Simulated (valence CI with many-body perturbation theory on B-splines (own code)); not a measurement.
# Hyperfine factors and g values of Cn X

Computed by valence CI with perturbative core correlation (CI+MBPT): three valence electrons over a frozen Dirac-Fock core [Rn] 5f14, a basis of 7 s, 7 p, 8 d, 6 f, 4 g, 1 h functions for each j, with the one-electron correlation potential Σ1 (screened to all orders), the two-electron term Σ2, the three-electron term Σ3, Breit, model QED; selected single and double excitations, second order for the rest, scaled by the run's own slope (own B-spline code, finite nucleus).

No measured spectrum was set against this ion. As an estimate, terms of the open shell hold to 2 to 4 % of their energy, and close levels can change places. Excitations out of the core, of the other parity, are not computed and may begin above about 38.9 eV (a cautious bound); beyond it only levels of the ground parity were kept, without lifetimes. The start configuration was taken from a lighter ion of the sequence.

A/g_I is the dipole constant over the nuclear g factor μ/I (μ in nuclear magnetons, uniformly magnetised nucleus), B/Q the quadrupole constant per barn. Both hold the static response of the core; the bare values leave it out. Large factors of s and p1/2 electrons are usually good to 5 to 10 %; those of open d and f shells near neutrality can be off by tens of per cent, and small factors of p3/2, d and f electrons come from cancelling terms and can be off by a factor of two or in sign, in half-filled shells by more. B is blank for J = 1/2, where it vanishes, and for nearly pure S terms. Energies count from the lowest level.

Levels are named by their leading jj configuration (3d3/2^4 stands for four electrons in 3d with j = 3/2), which in mixed levels can hold well under half, so a name can repeat and another be missing. Letters in brackets count levels of one name in rising energy.

| Level | E (cm⁻¹) | g | A/g_I (MHz) | A/g_I bare | B/Q (MHz/b) | B/Q bare |
| --- | --- | --- | --- | --- | --- | --- |
| (6d3/2^3) J=3/2 | 0.0 | 0.675 | 5550 | 5060 | -4010 | -3610 |
| (6d3/2^2 6d5/2) J=5/2 [a] | 31468 | 1.053 | 1290 | 2860 | -2280 | -2220 |
| (6d3/2^2 6d5/2) J=3/2 | 37290 | 1.214 | -1430 | 1950 | -532 | -486 |
| (6d3/2^2 6d5/2) J=7/2 | 40989 | 1.069 | 800 | 2980 | 1160 | 528 |
| (6d3/2^2 6d5/2) J=1/2 | 41788 | 1.821 | -6680 | -2090 |  |  |
| (6d3/2^2 6d5/2) J=9/2 | 42362 | 1.061 | 879 | 3260 | 3900 | 2660 |
| (6d3/2^2 6d5/2) J=5/2 [b] | 61909 | 1.333 | -2440 | 1630 | 6040 | 4750 |
| (6d3/2 6d5/2^2) J=7/2 [a] | 72349 | 1.094 | 854 | 2220 | -524 | -468 |
| (6d3/2 6d5/2^2) J=9/2 | 76483 | 1.142 | 93.2 | 2350 | 1140 | 606 |
| (6d3/2 6d5/2^2) J=3/2 [a] | 80340 | 1.153 | -1070 | 2060 | -3980 | -3370 |
| (6d3/2 6d5/2^2) J=1/2 | 81378 | 1.514 | -1770 | 285 |  |  |
| (6d3/2 6d5/2^2) J=11/2 | 86169 | 1.090 | 707 | 2710 | 8610 | 7390 |
| (6d3/2 6d5/2^2) J=5/2 [a] | 86242 | 1.215 | 7.85 | 967 | 5350 | 4720 |
| (6d3/2 6d5/2^2) J=5/2 [b] | 91404 | 1.117 | 2010 | 4470 | -1560 | -1370 |
| (6d3/2 6d5/2^2) J=7/2 [b] | 93700 | 1.105 | 287 | 2640 | 2000 | 1780 |
| (6d3/2 6d5/2^2) J=3/2 [b] | 108900 | 1.006 | 965 | 3730 | 4180 | 3610 |
| (6d5/2^3) J=9/2 | 116490 | 1.150 | 508 | 2110 | 855 | 840 |
| (6d5/2^3) J=3/2 | 129430 | 1.011 | 781 | 1520 | 1340 | 1430 |
| (6d3/2^2 7s) J=3/2 | 136820 | 0.484 | -65500 | -59000 | 96.9 | 149 |
| (6d5/2^3) J=5/2 | 139180 | 1.165 | 1350 | 3120 | 731 | 825 |
| (6d3/2^2 7s) J=5/2 | 143110 | 1.042 | 64700 | 61100 | 89.9 | 45.1 |
| (6d3/2^2 7s) J=1/2 | 160460 | 2.335 | 324000 | 302000 |  |  |
| (6d3/2 6d5/2 7s) J=7/2 [a] | 174780 | 1.225 | 45800 | 43900 | 1630 | 1000 |
| (6d3/2 6d5/2 7s) J=5/2 [a] | 180030 | 1.135 | -4400 | -2050 | 270 | -271 |
| (6d3/2 6d5/2 7s) J=3/2 [a] | 185050 | 1.588 | 60400 | 57200 | 3330 | 2610 |
| (6d3/2 6d5/2 7s) J=9/2 | 188320 | 1.222 | 40400 | 39300 | 8150 | 6630 |
| (6d3/2 6d5/2 7s) J=5/2 [b] | 189280 | 1.174 | 33000 | 32000 | -1340 | -1280 |
| (6d3/2 6d5/2 7s) J=3/2 [b] | 195550 | 1.048 | -15400 | -12800 | -2900 | -2710 |
| (6d3/2 6d5/2 7s) J=7/2 [b] | 195960 | 0.961 | -33500 | -28700 | 8420 | 7420 |
| (6d3/2 6d5/2 7s) J=1/2 | 201500 | 1.084 | -88300 | -81700 |  |  |
| (6d5/2^2 7s) J=9/2 | 220690 | 1.222 | 41000 | 38700 | 5740 | 5090 |
| (6d5/2^2 7s) J=5/2 | 228460 | 1.334 | 71400 | 66900 | -2650 | -2260 |
| (6d5/2^2 7s) J=7/2 | 231080 | 1.083 | -37400 | -32700 | 4360 | 3650 |
| (6d5/2^2 7s) J=3/2 | 238200 | 1.150 | -66800 | -58200 | -2210 | -2110 |
| (6d3/2^2 7p1/2) J=5/2 | 246130 | 0.741 | 29400 | 27900 | 195 | 128 |
| (6d5/2^2 7s) J=1/2 | 255500 | 1.918 | 357000 | 327000 |  |  |
| (6d3/2^2 7p1/2) J=3/2 | 256430 | 0.765 | -18700 | -16100 | 274 | 354 |
| (6d3/2^2 7p1/2) J=1/2 | 270890 | 0.672 | 124000 | 114000 |  |  |
| (6d3/2 6d5/2 7p1/2) J=7/2 [a] | 288600 | 1.020 | 17600 | 17900 | 1220 | 806 |
| (6d3/2 6d5/2 7p1/2) J=5/2 [a] | 289530 | 1.096 | -10000 | -6950 | 322 | 136 |

Cost: the run behind this took 1.9 min (wall time) on one thread of Intel Xeon at 2.3 GHz. The host was shared with other jobs, which can slow a run.
